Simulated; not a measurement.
Program: an electronic-structure code.

The input (input.yaml):

```yaml
crystal:
  periodic: [false, false, false]
  atoms:
    - { symbol: Ti, position_ang: [0.140016, 0.385051, -0.215369] }
    - { symbol: Cl, position_ang: [0.767316, 0.283047, 1.950857] }
    - { symbol: F, position_ang: [1.401705, 1.017448, -1.233212] }
    - { symbol: O, position_ang: [-1.307542, 1.365952, -0.386882] }
    - { symbol: H, position_ang: [-2.23774, 1.167981, -0.53958] }
    - { symbol: O, position_ang: [-0.191847, -1.273816, -0.599426] }
    - { symbol: H, position_ang: [-0.23039, -2.041565, 0.009244] }
    - { symbol: F, position_ang: [-0.011492, -2.674425, 1.64134] }
    - { symbol: H, position_ang: [0.298471, -1.860674, 1.992128] }
basis:
  gaussian: { orbitals: def2-SVP }
hamiltonian:
  xc: pbe0
neb:
  order_check: false
  images: 5
  f_tol: 0.05
  max_iterations: 8
  initial_path: linear
  final_atoms:
    - { symbol: Ti, position: [0.46127061, -0.03046061, -0.44231854] }
    - { symbol: Cl, position: [-1.22542076, -1.30555368, 2.3684304] }
    - { symbol: F, position: [1.48015878, 0.59722379, -1.70418449] }
    - { symbol: O, position: [-0.83379419, 1.10284449, -0.07645672] }
    - { symbol: H, position: [-1.58331846, 0.99749095, 0.52188927] }
    - { symbol: O, position: [-0.19993177, -1.59370833, -0.90500835] }
    - { symbol: H, position: [-0.83386804, -2.14796873, -0.43384603] }
    - { symbol: F, position: [1.34404917, -0.2929997, 1.08451258] }
    - { symbol: H, position: [0.01935167, -0.95786917, 2.20608187] }
```

Run as:

```bash
$ dft run input.yaml --threads 4 --pin off --max-ram 5120MiB --backend cpu --events-out ev --progress --plain --runs-dir out
```

Problem. What does the program answer?

Solution. The program refused the input.

```
Error: 9 input errors — fix all and re-run
  1. invalid value for `neb.final_atoms`: atom 0 takes position alone, and under basis.gaussian position_ang alone
  2. invalid value for `neb.final_atoms`: atom 1 takes position alone, and under basis.gaussian position_ang alone
  3. invalid value for `neb.final_atoms`: atom 2 takes position alone, and under basis.gaussian position_ang alone
  4. invalid value for `neb.final_atoms`: atom 3 takes position alone, and under basis.gaussian position_ang alone
  5. invalid value for `neb.final_atoms`: atom 4 takes position alone, and under basis.gaussian position_ang alone
  6. invalid value for `neb.final_atoms`: atom 5 takes position alone, and under basis.gaussian position_ang alone
  7. invalid value for `neb.final_atoms`: atom 6 takes position alone, and under basis.gaussian position_ang alone
  8. invalid value for `neb.final_atoms`: atom 7 takes position alone, and under basis.gaussian position_ang alone
  9. invalid value for `neb.final_atoms`: atom 8 takes position alone, and under basis.gaussian position_ang alone
```

The PBE0/def2-SVP path search behind this (9 atoms in its input) lasted 0.03 s of wall time on 4 threads of Arm Neoverse V1. The host was shared with other jobs. The program was a development build.
